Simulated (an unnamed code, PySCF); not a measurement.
Gas-phase reaction R1 → P1, each structure at its B3LYP-D3(BJ)/def2-TZVP stationary point, reached from a drawn start; harmonic modes at that level show minima.
P1, CH4O2 (SMILES OCO) (charge 0, multiplicity 1):
```xyz
7

O     -1.04481     0.55868     0.31636
C     -0.08856    -0.40279    -0.05642
O      1.19846     0.14046    -0.21844
H     -1.10086     1.21648    -0.38748
H     -0.32682    -0.86403    -1.01805
H     -0.11718    -1.15567     0.73517
H      1.47967     0.50687     0.62886
```
R1, CH4O2 (SMILES C=O.O) (charge 0, multiplicity 1, Z-matrix in Å and degrees):
```
C
O 1 1.2019
H 1 1.1046 2 122.20
H 1 1.1058 3 115.79 2 179.65
O 1 2.8229 3 82.39 4 90.75
H 5 0.9628 1 132.74 3 -147.44
H 5 0.9643 6 105.51 1 80.37
```

P less R. No zero-point or thermal terms. One arrangement of each flexible species, with no search for the lowest. No counterpoise correction.

Frozen-core correlation throughout. CBS: X⁻³ extrapolation of the correlation energy, Hartree–Fock from the larger set.

Programs: unnamed code; PySCF for the D3/D4 terms. No computed number here is a measurement.

Problem. Estimate the reaction energy that r2SCAN-D3(BJ)/def2-TZVPPD returns for this input.

Solution. -56 kJ/mol

Problem. Give the reaction energy at the level r2SCAN/def2-TZVPPD.

Solution. -56 kJ/mol

Problem. What reaction energy does CCSD(T)/CBS(aug-cc-pVTZ, aug-cc-pVQZ) give?

Solution. -48 kJ/mol
